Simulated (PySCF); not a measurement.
All of these have the formula C4H10FNSi. Theory: PySCF, TDDFT CAM-B3LYP/def2-SVPD, vertical, gas phase, core orbitals frozen in the response. Geometries: GFN2-xTB; one conformer of each isolated species. Triplets are in the Tamm–Dancoff approximation.

**Question.** Rank by computed HOMO–LUMO gap, lowest first.
A. `C=C(C)[Si@@H](F)NC`
B. `N1[C@H](C)CC[Si@H]1F`
C. `C[C@@H]1C[Si@@H](CF)N1`
D. `CN([SiH2]F)C1CC1`

**Answer.** D (8.92 eV), A (9.13 eV), C (9.25 eV), B (9.61 eV).

```json
{"SMILES": "CN([SiH2]F)C1CC1", "gap (eV)": "8.92", "α (au)": "76.8", "first f ≥ 0.01 (nm)": "216", "HOMO (eV)": "-7.81", "LUMO (eV)": "1.11", "S1 (eV)": "5.73", "S1 mainly": "H→L (90%)"}
{"SMILES": "C=C(C)[Si@@H](F)NC", "gap (eV)": "9.13", "α (au)": "80.5", "first f ≥ 0.01 (nm)": "177", "HOMO (eV)": "-8.40", "LUMO (eV)": "0.73", "S1 (eV)": "5.91", "S1 mainly": "H→L (84%)"}
{"SMILES": "C[C@@H]1C[Si@@H](CF)N1", "gap (eV)": "9.25", "α (au)": "79.7", "first f ≥ 0.01 (nm)": "211", "HOMO (eV)": "-8.14", "LUMO (eV)": "1.11", "S1 (eV)": "5.88", "S1 mainly": "H→L (87%)"}
{"SMILES": "C[C@@H]1CC[Si@@H](F)N1", "gap (eV)": "9.61", "α (au)": "76.2", "first f ≥ 0.01 (nm)": "190", "HOMO (eV)": "-8.34", "LUMO (eV)": "1.27", "S1 (eV)": "6.52", "S1 mainly": "H→L (64%)"}
```

H and L stand for HOMO and LUMO.

- `CN([SiH2]F)C1CC1`: Löwdin shares by element: HOMO nitrogen 48%, carbon 27% or more (atoms not listed hold the other 25%); LUMO silicon 37%, hydrogen 19% or more, fluorine 10% (atoms not listed hold the other 34%).
- `C=C(C)[Si@@H](F)NC`: Löwdin shares by element: HOMO nitrogen 56%, carbon 12% or more, silicon 9%, hydrogen 6% or more (atoms not listed hold the other 17%); LUMO carbon 55% or more, silicon 12%, hydrogen 6% or more (atoms not listed hold the other 28%).
- `C[C@@H]1C[Si@@H](CF)N1`: Löwdin shares by element: HOMO nitrogen 54%, carbon 16% or more, silicon 9% (atoms not listed hold the other 21%); LUMO silicon 26%, carbon 21% or more, hydrogen 10% or more (atoms not listed hold the other 43%).
- `C[C@@H]1CC[Si@@H](F)N1`: Löwdin shares by element: HOMO nitrogen 54%, carbon 12% or more, silicon 8%, hydrogen 6% or more (atoms not listed hold the other 20%); LUMO carbon 25% or more, silicon 13%, hydrogen 8% or more (atoms not listed hold the other 54%).

Timing: 4 timed runs behind this (TDDFT CAM-B3LYP/def2-SVPD; inputs of 17 atoms) needed 56 s to 2.3 min of wall time each, on one thread of Arm Neoverse V1 or Intel Xeon at 2.5 GHz. The hosts were shared with other jobs.
